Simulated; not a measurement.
Cost and result for the atomization energy of `C=N[SiH2]NC` (13 atoms, 12 bonds).

```xyz
13

C     1.486    1.151   -1.606
N     1.556    0.555   -0.501
Si    0.339    0.738    0.746
N    -0.439   -0.721    1.162
C    -1.358   -1.413    0.284
H     2.260    1.007   -2.370
H     0.671    1.840   -1.885
H    -0.703    1.690    0.254
H     1.041    1.239    1.952
H     0.013   -1.323    1.832
H    -1.894   -0.684   -0.329
H    -0.864   -2.117   -0.397
H    -2.109   -1.963    0.858
```

The species carries charge 0 and has multiplicity 1. All single points use the PBE0-D4/def2-TZVP geometry. It is one conformer, not always the lowest. Program: an electronic-structure code. All runs use 4 threads of an Arm Neoverse V2 on a shared host. Times are those of one run each, without the atoms' runs, and a repeat can differ threefold. Electronic energies, without spin–orbit coupling; frozen cores. CCSD(T)/CBS adds CCSD(T) − MP2 in def2-TZVPP to the MP2 limit, and its time is that of the two runs behind it. T1 = 0.012. B3LYP takes the VWN-RPA correlation (the form of Gaussian; ORCA's B3LYP/G).

CCSD(T)/CBS is a level of theory with its own doubt, some kJ/mol a heavy atom from the limit and from the frozen cores, so smaller differences don't rank the functionals.

```tsv
level	functions	wall time
PBE-D4/def2-TZVPP (with forces)	278	2.4 s
PBE0-D4/def2-TZVPP	278	2.6 s
B3LYP-D4/def2-TZVPP (with forces)	278	4.4 s
r2SCAN-D4/def2-TZVPP (with forces)	278	4.4 s
B2PLYP/def2-TZVPP	278	5.5 s
ωB97X-V/def2-TZVPP	278	7.5 s
ωB97M-V/def2-TZVPP (with forces)	278	11 s
MP2/def2-QZVPP	538	23 s
CCSD(T)/def2-TZVPP	278	3.1 min
CCSD(T)/CBS(def2)	–	3.5 min
```

**Question.** What atomization energy does each give, and how far from CCSD(T)/CBS? (Estimate.)

**Answer.** The program gave:
```json
{"level": "PBE-D4/def2-TZVPP (with forces)", "atomization (kcal/mol)": "1161.9", "difference from CCSD(T)/CBS": "22.0", "per bond": "1.8"}
{"level": "PBE0-D4/def2-TZVPP", "atomization (kcal/mol)": "1140.2", "difference from CCSD(T)/CBS": "0.3", "per bond": "0.0"}
{"level": "B3LYP-D4/def2-TZVPP (with forces)", "atomization (kcal/mol)": "1146.8", "difference from CCSD(T)/CBS": "6.9", "per bond": "0.6"}
{"level": "r2SCAN-D4/def2-TZVPP (with forces)", "atomization (kcal/mol)": "1136.1", "difference from CCSD(T)/CBS": "-3.8", "per bond": "-0.3"}
{"level": "B2PLYP/def2-TZVPP", "atomization (kcal/mol)": "1130.8", "difference from CCSD(T)/CBS": "-9.1", "per bond": "-0.8"}
{"level": "ωB97X-V/def2-TZVPP", "atomization (kcal/mol)": "1146.2", "difference from CCSD(T)/CBS": "6.3", "per bond": "0.5"}
{"level": "ωB97M-V/def2-TZVPP (with forces)", "atomization (kcal/mol)": "1145.6", "difference from CCSD(T)/CBS": "5.7", "per bond": "0.5"}
{"level": "MP2/def2-QZVPP", "atomization (kcal/mol)": "1138.0", "difference from CCSD(T)/CBS": "-1.9", "per bond": "-0.2"}
{"level": "CCSD(T)/def2-TZVPP", "atomization (kcal/mol)": "1107.1", "difference from CCSD(T)/CBS": "-32.8", "per bond": "-2.7"}
{"level": "CCSD(T)/CBS(def2)", "atomization (kcal/mol)": "1139.9", "difference from CCSD(T)/CBS": "0.0", "per bond": "0.0"}
```

In def2-TZVPP, CCSD(T) changes the Hartree–Fock value by +297.7 kcal/mol (the triples alone add +16.7 kcal/mol) and MP2 changes it by +309.0 kcal/mol; breaking electron pairs costs correlation energy, which Hartree–Fock lacks. The D4 term adds +9.6 kcal/mol with B3LYP and +5.1 kcal/mol with PBE0; it sums over pairs of atoms, weighted by their polarisabilities, and B3LYP, whose exchange is more repulsive, gets the larger term. From PBE to PBE0 (25 % exact exchange), in def2-TZVPP and without D4, the atomization energy moves by −20.7 kcal/mol: exact exchange takes away binding that semilocal exchange gives to molecules.
